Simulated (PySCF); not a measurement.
Telling isomers of C8H11OP apart by NMR

Method: GFN2-xTB geometry, σ from GIAO-PBE0/pcSseg-1, in PySCF 2.14 (non-relativistic Hamiltonian, fast rotation and ring inversion assumed for equivalent nuclei, in vacuum, one conformer).

Scale: TMS for 1H and 13C (reference shieldings calculated alike). Splittings of carbon signals by F and P are missing where no couplings were computed. Where no couplings were computed, multiplicities follow the n + 1 count of equivalent neighbours, and m marks all less simple cases (inequivalent or close neighbours, rings, F or P nearby). Shifts are as computed. Against solution values, carbons near 30 ppm lie about +3 ppm off and those near 130 ppm about +5 ppm. Of 1211 compounds with measured shifts, 218 miss one by over three times the rms of a fit or turn the order of signals round; such compounds aren't used in these exercises.

(1) Tabulate the signals of `C=[P@@]1(c2ccco2)C[C@H]1C`, `CCc1coc(C2CC2)p1`, `C=Cc1pcoc1C(C)C` and their relative energies.

(2) What is the quickest way to tell CCc1coc(C2CC2)p1 from C=Cc1pcoc1C(C)C?

(3) What is the quickest way to tell C=[P@@]1(c2ccco2)C[C@H]1C from C=Cc1pcoc1C(C)C?

(4) What is the quickest way to tell C=[P@@]1(c2ccco2)C[C@H]1C from CCc1coc(C2CC2)p1?

Results:

(1) 
```json
{"SMILES": "C=[P@@]1(c2ccco2)C[C@H]1C", "carbon types": "1×C 4×CH 2×CH2 1×CH3", "δC": "160.3, 151.6, 117.8, 114.8, 31.6, 27.9, 14.9, -14.1", "δH": "7.66 (m, 1H), 6.70 (m, 1H), 6.22 (m, 1H), 1.74 (m, 3H), 1.58 (m, 1H), 1.54 (m, 1H), 1.23 (m, 1H), 0.59 (m, 2H)", "E rel. (kcal/mol)": "54.3"}
{"SMILES": "CCc1coc(C2CC2)p1", "carbon types": "2×C 2×CH 3×CH2 1×CH3", "δC": "219.6, 154.2, 147.5, 25.2, 23.8, 21.3, 20.0", "δH": "7.71 (m, 1H), 2.73 (m, 2H), 2.14 (m, 1H), 1.34 (m, 2H), 1.22 (t, 3H), 0.75 (m, 2H)", "E rel. (kcal/mol)": "4.9"}
{"SMILES": "C=Cc1pcoc1C(C)C", "carbon types": "2×C 3×CH 1×CH2 2×CH3", "δC": "187.3, 170.4, 142.3, 136.2, 121.0, 32.2, 23.6", "δH": "8.73 (m, 1H), 6.99 (m, 1H), 6.51 (m, 1H), 5.50 (m, 1H), 3.24 (sept, 1H), 1.33 (d, 6H)", "E rel. (kcal/mol)": "0.0"}
```

Energies are electronic energies at PBE0/pcSseg-1 on these geometries, without zero-point or thermal terms, each for the one conformer computed, which needn't be the lowest.

(2) Both give the same number of carbon signals, but DEPT or the intensities differ. The first has an sp3 CH2 on an aromatic ring at 25.2 ppm, the second a terminal =CH2 carbon at 121.0 ppm. Their most deshielded carbons lie at 219.6 and 187.3 ppm. In the proton spectra the most deshielded non-exchanging signals are 7.71 (m, 1H) and 8.73 (m, 1H).

(3) Count the carbon signals: 8 against 7. The first has a three-membered-ring carbon (CH2) at 27.9 ppm, the second a terminal =CH2 carbon at 121.0 ppm. Their most deshielded carbons lie at 160.3 and 187.3 ppm. In the proton spectra the most deshielded non-exchanging signals are 7.66 (m, 1H) and 8.73 (m, 1H).

(4) Count the carbon signals: 8 against 7. The first has a carbon double-bonded to a heavier main-group atom (CH2) at -14.1 ppm, the second a substituted aromatic carbon next to the ring oxygen (C) at 219.6 ppm. Their most deshielded carbons lie at 160.3 and 219.6 ppm.

Run times: 3 timed runs behind this (PBE0/pcSseg-1 NMR shielding; inputs of 21 atoms) needed 37 s to 1.7 min of wall time each, on one thread of various Arm Neoverse processors. The hosts were shared, so the times are rough.
